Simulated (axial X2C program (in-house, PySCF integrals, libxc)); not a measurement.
## Worked dissociation energy of LrAt: MP2, without spin–orbit coupling

Calculated with an in-house relativistic program for diatomic molecules. Spin-free means the one-electron spin-free X2C Hamiltonian. Basis: Lr dyall-v2z [12s14p11d9f], At dyall-v2z [10s12p9d5f] (cores contracted in-house); Gaussian nuclei, density fitting, unrestricted open shells. Masses: Lr 262.110 u, At 209.987 u.

Molecular state: M_S = 0, Λ = 0 (closed shell).

Correlated methods: 42 electrons correlated (number of frozen shells: Lr 5 s, 4 p, 3 d, 1 f; At 5 s, 4 p, 2 d, 1 f), 230 virtual spin orbitals or spinors in MP2.

```
E(Lr) (2M_S = 1, M_L = 0) : -37545.071257 hartree
E(At) (2M_S = 1, M_L = 1) : -22867.899442 hartree
E(LrAt) at Re             : -60413.128576 hartree
ωe                        : 123.1 cm⁻¹
ωexe                      : 0.158 cm⁻¹
```

(1) Work out De and D0.

The state is one determinant whose occupation by symmetry is held fixed; it was picked as the lowest of a PBE0 search that is not exhaustive. The closed shell is kept restricted, so the energy runs too high when the bond is stretched far. De is counted from the lowest determinant-based energies of the atoms at the same level, without counterpoise correction. Spin–orbit coupling changes these values markedly for this molecule (Re by over 0.02 Å or De by over 0.25 eV), so the spin-free numbers are a model. Spin-free De lacks the spin–orbit lowering of the heavy p-block atom, a tenth of an eV or more for 4p and 5p, up to an eV for 6p and one to two eV for 7p atoms, less what an open-shell molecule gains itself.

Each atomic determinant is the lowest at this level and need not be a pure term. Totals compare only within one Hamiltonian and basis.

## Answers

(1) De = -37545.071257 + (-22867.899442) − (-60413.128576) = 0.15788 hartree = 4.296 eV. The zero-point energy is ωe/2 − ωexe/4 = 62 cm⁻¹ = 0.008 eV, so D0 = 4.288 eV.

The calculation behind this (2 atoms in its input) took 27 s (wall time) on one thread (processor not recorded).
